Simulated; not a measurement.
Reactions of C2H9NO2Si (`CO[Si](C)(N)O`).

Program: an electronic-structure code. Geometries: PBE0-D4/def2-TZVP. ΔE: electronic, gas phase. CBS: MP2 limit from def2 TZ/QZ plus the TZ coupled-cluster correction, frozen cores. This one scheme is used for every species. DFT in def2-TZVPP. Triplets are unrestricted, without spin–orbit coupling. Elements past krypton have def2 core potentials. For Br, W outer-core shells are correlated without core-valence functions, which leaves a few kJ/mol of doubt a bond. Scalar relativity is left out up to krypton. Each species was taken in one conformer, which may not be the lowest.

```csv
reaction,ωB97X-V (eV),PBE0-D4 (eV),ωB97M-V (eV),PBE-D4 (eV)
`CO[Si](C)(N)O` + CH₄ → `C[Si](C)(N)O` + CH₃OH,1.25,1.18,1.25,1.15
`CO[Si](C)(N)O` + H₂ → `C[SiH](N)O` + CH₃OH,1.03,0.98,1.06,0.97
`CO[Si](C)(N)O` + HBr → `CO[Si](C)(N)Br` + H₂O,0.02,-0.06,0.01,-0.06
`CO[Si](C)(N)O` + H–F → `CO[Si](C)(O)F` + NH₃,-1.04,-0.97,-1.03,-0.97
`CO[Si](C)(N)O` + `[NH2][W](=[O])([OH])=[S]` → `C[O][W]([NH2])(=[O])=[S]` + `CO[SiH](N)O`,0.92,0.97,0.99,0.94
`CO[Si](C)(N)O` → dimethyl ether + `N[Si]O`,3.52,3.50,3.43,3.26
`CO[Si](C)(N)O` → `[CH2]` (triplet) + `CO[SiH](N)O`,5.13,5.02,5.08,5.10
```

Question: Give the CCSD(T)/CBS values in the same order. (Best estimate.)

Answer: The calculation gave: 1.24, 1.05, -0.04, -1.00, 0.96, 3.53, 5.03 eV.

Largest T1 diagnostic: 0.022, for `[NH2][W](=[O])([OH])=[S]`.

Wall times of runs on species here (2 to 15 atoms): PBE0-D4/def2-TZVPP single point (18 runs), 0.05 to 14 s each on 2 to 4 threads, plus one NVIDIA H100 GPU for 5 of the runs; PBE0-D4/def2-TZVP vibrational analysis (14 runs), 0.15 s to 2.9 min each on 2 to 4 threads, plus one NVIDIA H100 GPU for one of the runs. They ran on various AMD EPYC and Arm Neoverse processors (where recorded). Some hosts and some GPUs were shared, and the program was a development build.
